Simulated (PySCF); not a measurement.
A survey of $^{29}$Si NMR shifts

Non-relativistic, one conformer, equivalent nuclei averaged, isolated molecule. Structure optimised with GFN2-xTB; PBE0/pcSseg-1 with gauge-including orbitals; PySCF 2.14.0 with density-fitted response routines.

Shieldings were converted by a linear fit to measured shifts: $^{29}$Si: δ = 279.94 − 0.822σ (rms 8.9 ppm, 72 shifts, 25.8 ppm with the 6 outliers that the fit left out vs TMS, solution or neat liquid). A few per cent of atoms miss by over 2 rms, more outside the fitted compound classes.

Problem. Give the $^{29}$Si shifts of `C=C[C@H]([SiH3])C[SiH2]C[SiH3]`, `CN1CC[SiH2]S[Si@@H]1C`, `F[C@H]1C=C(O[SiH3])O1`, `C[C@@H]1C[Si@@H](F)CC1=S`, `C=CCN[Si@H]([SiH3])SC`, `COC[Si@@H]([SiH3])P`.

Solution. 
```json
{"compound": "[CH2:1]=[CH:2][C@H:3]([SiH3:4])[CH2:5][SiH2:6][CH2:7][SiH3:8]", "environment": "Si6: silicon bonded to 2 C, 2 H", "δ (ppm)": "-47.3"}
{"compound": "[CH2:1]=[CH:2][C@H:3]([SiH3:4])[CH2:5][SiH2:6][CH2:7][SiH3:8]", "environment": "Si4: silicon bonded to C, 3 H", "δ (ppm)": "-58.0"}
{"compound": "[CH2:1]=[CH:2][C@H:3]([SiH3:4])[CH2:5][SiH2:6][CH2:7][SiH3:8]", "environment": "Si8: silicon bonded to C, 3 H", "δ (ppm)": "-68.0"}
{"compound": "[CH3:1][N:2]1[CH2:3][CH2:4][SiH2:5][S:6][Si@@H:7]1[CH3:8]", "environment": "Si7: silicon bonded to C, N, S, H, in a 6-membered ring", "δ (ppm)": "-15.6"}
{"compound": "[CH3:1][N:2]1[CH2:3][CH2:4][SiH2:5][S:6][Si@@H:7]1[CH3:8]", "environment": "Si5: silicon bonded to C, S, 2 H, in a 6-membered ring", "δ (ppm)": "-31.5"}
{"compound": "F[C@H]1C=C(O[SiH3])O1", "environment": "silicon bonded to O, 3 H", "δ (ppm)": "-34.1"}
{"compound": "C[C@@H]1C[Si@@H](F)CC1=S", "environment": "silicon bonded to 2 C, F, H, in a 5-membered ring", "δ (ppm)": "20.3"}
{"compound": "[CH2:1]=[CH:2][CH2:3][NH:4][Si@H:5]([SiH3:6])[S:7][CH3:8]", "environment": "Si5: silicon bonded to N, S, Si, H", "δ (ppm)": "-12.9"}
{"compound": "[CH2:1]=[CH:2][CH2:3][NH:4][Si@H:5]([SiH3:6])[S:7][CH3:8]", "environment": "Si6: silicon bonded to Si, 3 H", "δ (ppm)": "-111.2"}
{"compound": "[CH3:1][O:2][CH2:3][Si@@H:4]([SiH3:5])[PH2:6]", "environment": "Si4: silicon bonded to C, P, Si, H", "δ (ppm)": "-43.4"}
{"compound": "[CH3:1][O:2][CH2:3][Si@@H:4]([SiH3:5])[PH2:6]", "environment": "Si5: silicon bonded to Si, 3 H", "δ (ppm)": "-98.8"}
```

Run times: 6 timed runs behind this (PBE0/pcSseg-1 NMR shielding; inputs of 12 to 24 atoms) took 17 s to 1.8 min of wall time each (median 68 s), on one thread of various Arm Neoverse processors. The hosts were shared with other jobs.
